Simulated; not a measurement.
Exchange energies: the exact (Fock) value of the Kohn-Sham orbitals and density-functional approximations, as 100 (|E| - |E exact|)/|E exact|, negative where the magnitude is too small. Species: F2+ [He] 2s2 2p3; Mn [Ar] 3d5 4s2; Cl2+ [Ne] 3s2 3p3; Be2+ [He]. Calculated with a radial shooting solver on a logarithmic mesh with Libxc functionals: non-relativistic Kohn-Sham, PBE, spin-polarised, spherical densities, point nucleus. Every spin shell is full or empty, so the densities are truly spherical. Functionals are evaluated on that one density, not self-consistently.

functional            F2+        Mn      Cl2+      Be2+
exact (hartree)  -9.18532  -50.8762  -26.8943  -2.26464
LDA                -10.26     -6.41     -7.88    -14.00
B88                 -0.18     +0.25     -0.02     -0.40
PBEsol              -4.40     -2.76     -3.47     -5.95
PW91                -0.47     +0.18     -0.14     -1.28
PW86                +0.49     +0.50     +0.46     +0.24
AM05                -8.47     -5.76     -6.90    -10.78
SOGGA               -4.49     -2.78     -3.51     -6.17
G96                 -0.10     +0.41     +0.08     -0.02
APBE                +0.48     +0.74     +0.57     0.00
SCAN                +0.05     +0.40     +0.27     +0.26
Tao-Mo              +0.14     -0.24     -0.17     +0.35
MVS                 -0.30     +0.03     -0.23     +0.29

Cost: 4 timed runs behind this took 0.14 to 0.25 s of wall time each, on one thread (processor not recorded).
